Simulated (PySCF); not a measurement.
Po: electron affinity

Po⁻ [Xe] 4f14 5d10 6s2 6p5 (2P) → Po [Xe] 4f14 5d10 6s2 6p4 (3P), as a difference of total energies. All numbers are calculated (PySCF 2.14, the spin-free X2C one-electron Hamiltonian (Gaussian nucleus), in aug-cc-pVTZ-DK3 (9s8p6d3f, 84 functions)). Correlated levels: valence: [Xe] 4f14 5d10 frozen. The calculations carry no spin-orbit coupling.

| method | electron affinity (eV) |
| --- | --- |
| UHF | 0.921 |
| MP2 (valence) | 1.697 |
| SCS-MP2 (valence) | 1.699 |
| CCSD (valence) | 1.714 |
| CCSD(T) (valence) | 1.777 |

Question: How much does correlation contribute at CCSD(T) (valence)?

Answer: 1.777 − (0.921) = 0.856 eV, measured against UHF.

Spin-orbit coupling is strong in these open shells (close to jj coupling). The scalar numbers leave it out and a first-order estimate fails, so it can dominate the gap to the real levels.
